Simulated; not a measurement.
At III, configuration [Hg] 6p3 (the NIST ground configuration).

Method: Dirac Kohn-Sham, PBE, spin-unpolarised, spherical densities, finite nucleus; open shells are shared between the two j in proportion to 2j + 1; Fermi nuclear charge, rms radius 5.5391 fm; computed with a radial shooting solver on a logarithmic mesh with Libxc functionals.

Energy parts (hartree):
| part | energy |
|---|---|
| total | -22918.4423 |
| kinetic | 27019.5163 |
| electron-nucleus | -58222.5669 |
| Hartree | 8699.5905 |
| exchange-correlation | -414.9821 |

Orbitals (lengths in bohr, moments of r in powers of bohr; r(max) is where P^2 peaks; r(90%) holds 90 % of the orbital's charge):
| orbital | occ. | eigenvalue (hartree) | <r^2> | r(90%) | r(max) | small-component weight |
|---|---|---|---|---|---|---|
| 1s1/2 | 2 | -3516.564 | 0.0003254 | 0.0281 | 0.009301 | 1.06e-01 |
| 2s1/2 | 2 | -637.5412 | 0.004856 | 0.100 | 0.05456 | 2.46e-02 |
| 2p1/2 | 2 | -613.4592 | 0.003395 | 0.0872 | 0.03964 | 2.48e-02 |
| 2p3/2 | 4 | -517.9217 | 0.004571 | 0.0995 | 0.04771 | 2.15e-02 |
| 3s1/2 | 2 | -156.0626 | 0.03142 | 0.244 | 0.1536 | 8.34e-03 |
| 3p1/2 | 2 | -145.0780 | 0.02844 | 0.235 | 0.1428 | 8.30e-03 |
| 3p3/2 | 4 | -123.5415 | 0.03470 | 0.259 | 0.1590 | 7.36e-03 |
| 3d3/2 | 4 | -105.5382 | 0.02633 | 0.233 | 0.1231 | 7.25e-03 |
| 3d5/2 | 6 | -101.0089 | 0.02801 | 0.239 | 0.1275 | 7.00e-03 |
| 4s1/2 | 2 | -37.28829 | 0.1490 | 0.521 | 0.3440 | 2.92e-03 |
| 4p1/2 | 2 | -32.45374 | 0.1503 | 0.527 | 0.3409 | 2.82e-03 |
| 4p3/2 | 4 | -27.07559 | 0.1802 | 0.576 | 0.3733 | 2.46e-03 |
| 4d3/2 | 4 | -19.21002 | 0.1847 | 0.595 | 0.3632 | 2.26e-03 |
| 4d5/2 | 6 | -18.20692 | 0.1947 | 0.610 | 0.3729 | 2.17e-03 |
| 4f5/2 | 6 | -7.95838 | 0.2044 | 0.653 | 0.3254 | 1.81e-03 |
| 4f7/2 | 8 | -7.71970 | 0.2101 | 0.662 | 0.3298 | 1.78e-03 |
| 5s1/2 | 2 | -7.52498 | 0.6978 | 1.12 | 0.7373 | 8.35e-04 |
| 5p1/2 | 2 | -5.79596 | 0.7840 | 1.20 | 0.7677 | 7.46e-04 |
| 5p3/2 | 4 | -4.70037 | 0.9526 | 1.32 | 0.8420 | 6.30e-04 |
| 5d3/2 | 4 | -2.23483 | 1.382 | 1.63 | 0.9495 | 4.44e-04 |
| 5d5/2 | 6 | -2.09010 | 1.475 | 1.68 | 0.9773 | 4.18e-04 |
| 6s1/2 | 2 | -1.36291 | 3.990 | 2.70 | 1.694 | 1.63e-04 |
| 6p1/2 | 1 | -0.94921 | 5.354 | 3.16 | 1.916 | 1.20e-04 |
| 6p3/2 | 2 | -0.81044 | 6.631 | 3.52 | 2.136 | 9.70e-05 |
| 7s1/2 | 0 | -0.41008 | 21.05 | 6.14 | 4.062 | 3.61e-05 |

The highest occupied level is 6p3/2 at -22.053 eV. Summed over all electrons, <r^2> = 54.45 bohr^2, which gives a Langevin (diamagnetic) susceptibility term of -43.1 x 10^-6 cm^3/mol.

Cost: the calculation behind this took 0.2 s (wall time) on one thread (processor not recorded).
